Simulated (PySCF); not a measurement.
[Ra(H2O)2]2+ at several levels of theory

Computed with PySCF 2.14.0 (density fitting, no spin-orbit coupling) at the geometry relaxed with BP86:

```xyz
7
[Ra(H2O)2]2+ (singlet)
Ra    0.0000    0.0000    0.0000
O     0.0000    0.0000    2.7432
H     0.5421    0.5421    3.3597
H    -0.5421   -0.5421    3.3597
O     0.0000    0.0000   -2.7432
H     0.5421   -0.5421   -3.3597
H    -0.5421    0.5421   -3.3597
```

```json
{"level": "BP86", "basis": "Ra CRENBL with ECP78, O def2-SVP, H def2-SVP", "state": "singlet", "HOMO (eV)": "-16.48", "gap (eV)": "6.04", "charge on Ra1 (e)": "1.66", "dipole about the centre of mass (D)": "0.00", "largest force component (eV/Å)": "0.00"}
{"level": "BP86", "basis": "Ra CRENBL with ECP78, O def2-TZVP, H def2-TZVP", "state": "singlet", "HOMO (eV)": "-16.79", "gap (eV)": "6.28", "charge on Ra1 (e)": "1.82", "dipole about the centre of mass (D)": "0.00", "largest force component (eV/Å)": "0.46"}
{"level": "BP86", "basis": "Ra cc-pVDZ-X2C, O x2c-SVPall, H x2c-SVPall", "state": "singlet", "HOMO (eV)": "-16.52", "gap (eV)": "5.97", "charge on Ra1 (e)": "1.61", "dipole about the centre of mass (D)": "0.00", "largest force component (eV/Å)": "0.06"}
```

Charges are Mulliken's, which hang on the basis. The relaxation used the grid (50, 194), these runs (75, 302) or, all-electron (x2c bases, spin-free X2C Hamiltonian), (99, 590).

Task: Order these levels, in the first row's basis, by the HOMO–LUMO gap they give here, smallest first.
A. B3LYP
B. PBE
C. r2SCAN
D. PBE0

Result: B (5.77 eV), C (7.13 eV), A (7.73 eV), D (8.42 eV).

Task: And their other results?

Result: 
```json
{"level": "PBE", "state": "singlet", "HOMO (eV)": "-16.37", "gap (eV)": "5.77", "charge on Ra1 (e)": "1.65", "dipole about the centre of mass (D)": "0.00", "largest force component (eV/Å)": "0.04"}
{"level": "B3LYP", "state": "singlet", "HOMO (eV)": "-17.96", "gap (eV)": "7.73", "charge on Ra1 (e)": "1.69", "dipole about the centre of mass (D)": "0.00", "largest force component (eV/Å)": "0.55"}
{"level": "r2SCAN", "state": "singlet", "HOMO (eV)": "-16.81", "gap (eV)": "7.13", "charge on Ra1 (e)": "1.71", "dipole about the centre of mass (D)": "0.00", "largest force component (eV/Å)": "0.53"}
{"level": "PBE0", "state": "singlet", "HOMO (eV)": "-18.29", "gap (eV)": "8.42", "charge on Ra1 (e)": "1.71", "dipole about the centre of mass (D)": "0.00", "largest force component (eV/Å)": "0.68"}
```

In the first row's basis the gap widens with exact exchange: 5.8 to 7.1 eV for PBE, BP86, r2SCAN (none); 7.7 to 8.4 eV for B3LYP, PBE0 (a fixed share).

A frequency check found unstable modes (2, the lowest at -39 cm⁻¹), so the relaxed geometry is a saddle point, or these are noise.

Timing: 7 timed runs behind this (inputs of 7 atoms) needed 2.7 to 22 s of wall time each (median 4.2 s), on 2 threads of Arm Neoverse V1. The hosts were shared, so the times are rough.
